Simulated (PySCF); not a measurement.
Run record: geometry optimisation, `Br[SiH]1CCC1`.

Computed with PBE0-D3(BJ)/def2-SVP geometry optimisation, gas phase (PySCF 2.14.0). Start geometry: GFN2-xTB. The input is one job of a driver script: a line of settings, then coordinates in Å.

Input:
```
{"job": {"xc": "PBE0", "basis": "def2-SVP", "d3": "d3bj", "grid": 1, "maxiter": 30, "shake": 0.01, "kind": "geom"}, "charge": 0, "multiplicity": 1}
Br     3.011420     0.903840    -0.283840
Si     1.063830     0.345120     0.674930
C     -0.519410     1.083810    -0.120790
C     -1.008660    -0.332120    -0.382540
C      0.207100    -1.186680    -0.071690
H      1.299380     0.458910     2.106440
H     -1.137400     1.692110     0.515040
H     -0.308290     1.646140    -1.038180
H     -1.406820    -0.465600    -1.377140
H     -1.857440    -0.576330     0.315150
H      0.673860    -1.575900    -0.951220
H      0.022110    -2.021580     0.604810
```

Output:
```
step   0  E = -2981.16961371  max force = 0.027531
step   1  E = -2981.17438570  max force = 0.005951
step   2  E = -2981.17471890  max force = 0.002096
step   3  E = -2981.17478364  max force = 0.001144
step   4  E = -2981.17481699  max force = 0.002398
step   5  E = -2981.17484064  max force = 0.006126
step   6  E = -2981.17501024  max force = 0.005065
step   7  E = -2981.17539943  max force = 0.000652
step   8  E = -2981.17560091  max force = 0.001114
step   9  E = -2981.17565125  max force = 0.001017
step  10  E = -2981.17571884  max force = 0.000803
step  11  E = -2981.17573113  max force = 0.000627
step  12  E = -2981.17573711  max force = 0.000364
optimisation converged
```

Energies in Eh; «max force» is the largest Cartesian gradient component in Eh/bohr.

**Question.** How much energy does the optimisation release, in kcal/mol?

**Answer.** E(step 0) − E(last step) = 0.006123 Eh, which is 3.8 kcal/mol.

**Question.** Give the first gradient maximum in eV/Å.

**Answer.** With 1 Eh/bohr = 51.422 eV/Å, 1.416 eV/Å.

In short: final energy -2981.17574 Eh after 12 steps; dipole 1.90 D.

**Question.** Give the final coordinates.

**Answer.** 0.260 Å rms from the input after alignment:
```
atom  x, y, z in Å
Br1    2.6807    0.5390   -1.0075
Si2    0.7746    0.2068    0.1047
C3    -0.7805    1.0928   -0.4807
C4    -1.5024   -0.2662   -0.2593
C5    -0.3121   -1.2640   -0.3483
H6     1.0900    0.3423    1.5566
H7    -1.1841    1.9679    0.0464
H8    -0.7012    1.3311   -1.5534
H9    -2.3167   -0.4685   -0.9738
H10   -1.9472   -0.2984    0.7484
H11   -0.1320   -1.5829   -1.3869
H12   -0.3614   -2.1557    0.2915
```

Hardware: one thread, Intel Xeon Platinum 8488C (x86_64), no GPU (shared host). Cost: 92 s of wall time, 0.54 GiB resident at most.
Labels such as C1 count atoms from 1, the log's own numbers from 0.
